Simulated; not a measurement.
Correlation energies from several functionals, in hartree. Species: Ga+ [Ar] 3d10 4s2; Tc31+ [Ne] 3s2; Ru3+ [Kr] 4d5; Te40+ [Ne] 3s2. Method: non-relativistic Kohn-Sham, PBE, spin-polarised, spherical densities, point nucleus; computed with a radial shooting solver on a logarithmic mesh with Libxc functionals. Every spin shell is full or empty, so the densities are truly spherical. Functionals are evaluated on that one density, not self-consistently.

functional,Ga+,Tc31+,Ru3+,Te40+
PW92,-2.7139,-1.4317,-3.9149,-1.5042
VWN5,-2.7267,-1.4369,-3.9331,-1.5093
PZ,-2.7101,-1.4352,-3.9063,-1.5090
Wigner,-1.5957,-0.66396,-2.1029,-0.66638
P86,-1.6283,-0.77245,-2.4175,-0.84871
AM05,-2.5003,-1.2939,-3.6403,-1.3597
OP (B88),-1.4037,-0.59187,-1.9855,-0.60031
TPSS,-1.4354,-0.50586,-2.1363,-0.51028
revTPSS,-1.4585,-0.51302,-2.1615,-0.51700
SCAN,-1.4501,-0.52079,-2.1212,-0.52703
r2SCAN,-1.4596,-0.52638,-2.1366,-0.53267

Run times: 4 timed runs behind this needed 0.09 to 0.17 s of wall time each, on one thread (processor not recorded).
